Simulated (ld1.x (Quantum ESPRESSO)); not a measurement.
PBE RRKJ dataset for Ba, scalar-relativistic all-electron reference.

* Element: Ba
* Generator: ld1.x (Quantum ESPRESSO) 7.5
* Type: norm-conserving RRKJ (Kleinman–Bylander form)
* Functional: PBE
* Relativity: scalar-relativistic
* Frozen core: [Kr] 4d10
* Valence charge: 10
* Reference configuration: 5s2 5p6 5d0 6s2 6p0
* Partial waves: 5s (bound): rc 2.70 bohr; 5d (bound, empty): rc 2.70 bohr; 4f channel at 0.2 Ry: rc 3.25 bohr; 5p (bound): rc 3.05 bohr
* Local potential: the p channel
* Core correction: Bessel-smoothed model core inside 1.45 bohr
* rho0: 0.005

Occupied shells without a wave of their own: 6s. They enter only through the test configuration that unscreens the potential, and ld1.x also counts them in the model core charge.

All-electron outer shells of the reference configuration (PBE, scalar-relativistic, ld1.x):

```tsv
shell	level (eV)	outermost node (bohr)	outermost maximum (bohr)
4p	-181.00	0.35	0.65
4d	-89.68	0.32	0.70
5s	-33.67	0.80	1.47
5p	-18.74	0.86	1.67
6s	-3.23	1.97	4.16
5d	-2.02	1.00	2.49
6p	-1.24	2.36	5.40
```

(1) Does this generation succeed?

Results:

(1) No. ld1.x (Quantum ESPRESSO) 7.5 stopped with "run_pseudo: Errors in PS-KS equation": the pseudo-atom solver did not find the valence states with the expected number of nodes, which is the usual sign of a ghost state. Before that it printed "Warning: n=2, l=0 expected 1 nodes, found 2".

The calculation behind this lasted 0.37 s of wall time on one thread (processor not recorded).
